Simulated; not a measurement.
The thorium ion Th4+, 86 electrons, occupied as [Rn]. Method: scalar-relativistic Kohn-Sham, r2SCAN, spin-unpolarised, spherical densities, finite nucleus; meta-GGA in the generalised Kohn-Sham scheme; Fermi nuclear charge, rms radius 5.7848 fm; computed with a radial shooting solver on a logarithmic mesh with Libxc functionals.

Local quantities along the radius. ELF = 1/(1 + alpha^2) is the electron localisation function; alpha = (tau - tau_W)/tau_unif compares the Pauli kinetic energy density with that of the uniform gas. tau is taken from the large components.

| r (bohr) | ELF | alpha |
|---|---|---|
| 0.0009991 | 1.000 | 0.02138 |
| 0.001163 | 0.999 | 0.02282 |
| 0.001343 | 0.999 | 0.02449 |
| 0.001551 | 0.999 | 0.02654 |
| 0.001792 | 0.999 | 0.02908 |
| 0.002086 | 0.999 | 0.03244 |
| 0.002409 | 0.999 | 0.03650 |
| 0.002782 | 0.998 | 0.04171 |
| 0.003239 | 0.998 | 0.04895 |
| 0.00374 | 0.997 | 0.05814 |
| 0.004319 | 0.995 | 0.07061 |
| 0.005029 | 0.992 | 0.08903 |
| 0.005807 | 0.987 | 0.1140 |
| 0.006707 | 0.978 | 0.1504 |
| 0.007746 | 0.960 | 0.2045 |
| 0.009017 | 0.922 | 0.2918 |
| 0.01041 | 0.851 | 0.4185 |
| 0.01203 | 0.732 | 0.6054 |
| 0.014 | 0.566 | 0.8758 |
| 0.01617 | 0.424 | 1.165 |
| 0.01867 | 0.346 | 1.376 |
| 0.02174 | 0.345 | 1.378 |
| 0.02511 | 0.419 | 1.177 |
| 0.029 | 0.543 | 0.9172 |
| 0.03349 | 0.662 | 0.7140 |
| 0.03898 | 0.734 | 0.6018 |
| 0.04502 | 0.737 | 0.5967 |
| 0.05199 | 0.669 | 0.7041 |
| 0.06053 | 0.519 | 0.9631 |
| 0.0699 | 0.383 | 1.269 |
| 0.08073 | 0.354 | 1.350 |
| 0.09398 | 0.462 | 1.080 |
| 0.1085 | 0.616 | 0.7897 |
| 0.1254 | 0.703 | 0.6494 |
| 0.1448 | 0.678 | 0.6885 |
| 0.1685 | 0.506 | 0.9882 |
| 0.1946 | 0.323 | 1.448 |
| 0.2248 | 0.329 | 1.428 |
| 0.2617 | 0.531 | 0.9394 |
| 0.3022 | 0.688 | 0.6728 |
| 0.349 | 0.714 | 0.6337 |
| 0.4063 | 0.606 | 0.8055 |
| 0.4692 | 0.410 | 1.199 |
| 0.5419 | 0.313 | 1.480 |
| 0.6259 | 0.431 | 1.148 |
| 0.7286 | 0.624 | 0.7765 |
| 0.8415 | 0.651 | 0.7315 |
| 0.9718 | 0.534 | 0.9334 |
| 1.131 | 0.378 | 1.283 |
| 1.307 | 0.371 | 1.303 |
| 1.509 | 0.533 | 0.9357 |
| 1.757 | 0.717 | 0.6278 |
| 2.029 | 0.777 | 0.5364 |
| 2.343 | 0.730 | 0.6078 |
| 2.706 | 0.560 | 0.8858 |
| 3.15 | 0.261 | 1.681 |
| 3.638 | 0.064 | 3.829 |
| 4.201 | 0.009 | 10.77 |
| 4.891 | 0.001 | 41.54 |
| 5.648 | 0.000 | 197.9 |

On this mesh the ELF has minima near r = 0.022, 0.081, 0.19, 0.54, 1.3 bohr, which separate the shells, and maxima near 0.045 (0.74), 0.13 (0.70), 0.35 (0.71), 0.84 (0.65), 2.0 (0.78).

Timing: the calculation behind this needed 0.17 s of wall time on one thread of Arm Neoverse N1. The host was shared with other jobs.
